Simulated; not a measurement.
Reaction (ligand exchange at the Si–S bond): `N[SiH2]S[SiH3]` + `O=CO` → `N[SiH2]OC=O` + `[SiH3]S`

Program: an electronic-structure code. Geometries: PBE0-D4/def2-TZVP. ΔE: electronic, gas phase. CBS: MP2 limit from def2 TZ/QZ plus the TZ coupled-cluster correction, frozen cores. This one scheme is used for every species. Functionals use def2-TZVPP. Each species was taken in one conformer, which may not be the lowest.

CCSD(T)/CBS gives -0.28 eV.

(1) Another level gave -0.24 eV. Which?
A. PBE-D4/def2-TZVPP
B. ωB97X-V/def2-TZVPP
C. r2SCAN/def2-TZVPP
D. PBE0/def2-TZVPP

Largest T1 diagnostic among the species: 0.016.

Results:

(1) C. r2SCAN -0.24, ωB97X-V -0.29, PBE0 -0.18, PBE-D4 -0.12 eV.

The D4 term adds +0.06 eV with B3LYP and +0.03 eV with PBE0; it sums over pairs of atoms, weighted by their polarisabilities, and B3LYP, whose exchange is more repulsive, gets the larger term. In def2-TZVPP, CCSD(T) changes the Hartree–Fock value by +0.15 eV (the triples alone add +0.03 eV) and MP2 changes it by +0.19 eV.

B3LYP here is the variant with VWN-RPA as its local correlation; programs differ in this.

CCSD(T)/CBS has its own doubt, a few kJ/mol and more with outer-core shells, so smaller differences from it don't rank the levels.

Wall times of runs on species here (5 to 11 atoms): PBE-D4/def2-TZVPP single point (4 runs), 1.1 to 2.7 s each on 2 to 4 threads; PBE0-D4/def2-TZVP vibrational analysis (2 runs), 28 to 51 s each on 2 threads. They ran on various AMD EPYC, Arm Neoverse and Intel Xeon processors (where recorded). Some hosts were shared, so the times are rough. The program was a development build.
